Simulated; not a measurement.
What each rung costs, and what it gives

Saddle point of CH5AlO2S, closed shell (CH₅AlO₂S ([CH3][O][Al]([OH])[SH]) → AlHSO ([OH][Al][S]) + CH₄O ([CH3][OH]) (still joined by a long Al–O bond); bonds formed: O2–H5; bonds broken: S4–H5; bonds weakened to dative contacts: Al1–O2), PBE0-D4/def2-TZVP structure:

```
atom    x (Å)    y (Å)    z (Å)
 Al1  -1.1188  -0.4279   0.7121
  O2  -0.1335   0.3678  -0.5845
  C3   1.2516   0.4990  -0.8690
  S4  -2.0351   1.3916   1.1344
  H5  -0.7590   1.2586  -0.1078
  O6  -0.8012  -2.0616   0.9529
  H7   1.7607   1.0371  -0.0650
  H8   1.3728   1.0446  -1.8052
  H9   1.6892  -0.4945  -0.9727
 H10  -1.2268  -2.6147   1.6050
```

Barriers are electronic and count from the start structure reached by relaxing down the imaginary mode.

Computed with an electronic-structure code (basis: as named in each row); correlated methods freeze the cores. B3LYP uses VWN-RPA correlation. Extrapolation: Hartree–Fock as exp(−7.88 √X), correlation as X^−2.97.

Times are rough, for one single point on 4 threads of a shared host (Intel Xeon).

The estimate by CCSD(T) at an estimated basis limit (MP2 extrapolated from triple and quadruple zeta, plus CCSD(T) − MP2 in triple zeta) is 148.9 kJ/mol.

```
      method       basis  time (s)  barrier (kJ/mol)  method less estimate
          HF      STO-3G   under 1             279.7                 130.9
      PBE-D4      STO-3G   under 1             129.4                 -19.5
       SPW92    def2-SVP         1              92.2                 -56.6
    B3LYP-D4       6-31G         2             115.2                 -33.7
      PBE-D4    def2-SVP         2             111.8                 -37.1
     PBE0-D4    def2-SVP         2             127.5                 -21.4
       SPW92  def2-TZVPP         3             102.4                 -46.4
     BLYP-D4  def2-TZVPP         4             135.9                 -12.9
      PBE-D4  def2-TZVPP         5             120.9                 -28.0
    B3LYP-D4  def2-TZVPP         6             146.5                  -2.4
    BHLYP-D4  def2-TZVPP         6             163.9                  15.0
     PBE0-D4  def2-TZVPP         6             135.4                 -13.5
     wB97M-V    def2-SVP         7             139.7                  -9.1
   r2SCAN-D4  def2-TZVPP         7             133.0                 -15.9
CAM-B3LYP-D4  def2-TZVPP         7             152.8                   3.9
     CCSD(T)    def2-SVP         8             153.9                   5.0
  r2SCAN0-D4  def2-TZVPP         8             142.4                  -6.4
  RPA on PBE  def2-TZVPP        10             153.4                   4.6
      B2PLYP  def2-TZVPP        12             148.2                  -0.7
    PBE-QIDH  def2-TZVPP        12             145.0                  -3.9
     wB97X-V  def2-TZVPP        13             153.7                   4.8
      B97M-V  def2-TZVPP        14             146.0                  -2.9
     wB97M-V  def2-TZVPP        14             147.7                  -1.1
         MP2  def2-QZVPP        40             142.2                  -6.7
     CCSD(T)  def2-TZVPP       160             152.4                   3.5
```

All methods are single points on the PBE0-D4 structures.

The T1 diagnostic stays at or below 0.014.

Labels in which every atom is bracketed show which atoms are joined, not bond orders.
